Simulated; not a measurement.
Results of a calculation; reference values are marked as such.
The radium ion Ra34+, 54 electrons, occupied as [Kr] 4d10 4f8. Level of theory: non-relativistic Kohn-Sham, LDA (Slater exchange, Perdew-Wang correlation), spin-unpolarised, spherical densities, point nucleus; relativity is left out, which matters for an element this heavy (a radial shooting solver on a logarithmic mesh with Libxc functionals).

Unscreened Slater integrals over Kohn-Sham orbitals (cm^-1).

integral    value
F0(4f,4f)  583130
F2(4f,4f)  308590
F4(4f,4f)  201270
F6(4f,4f)  147220
F0(4f,4d)  556430
F2(4f,4d)  277690
F4(4f,4d)  180160
G1(4f,4d)  289250
G3(4f,4d)  197790
G5(4f,4d)  144770
F0(4f,4p)  549070
F2(4f,4p)  274810
G2(4f,4p)  214100
G4(4f,4p)  157450
F0(4f,4s)  547370
G3(4f,4s)  177910
F0(4d,4d)  541600
F2(4d,4d)  277630
F4(4d,4d)  188500
F0(4d,4p)  534850
F2(4d,4p)  275530
G1(4d,4p)  338250
G3(4d,4p)  217470
F0(4d,4s)  533040
G2(4d,4s)  258950
F0(4p,4p)  529880
F2(4p,4p)  278200
F0(4p,4s)  528190
G1(4p,4s)  357780
F0(4s,4s)  526810

Derived for the open shells (J is the average intra-shell exchange parameter used in DFT+U). 4f: F4/F2 = 0.652, F6/F2 = 0.477, J = (286 F2 + 195 F4 + 250 F6)/6435 = 25530 cm^-1.

Cost: the run behind this took 0.08 s on one thread (processor not recorded).
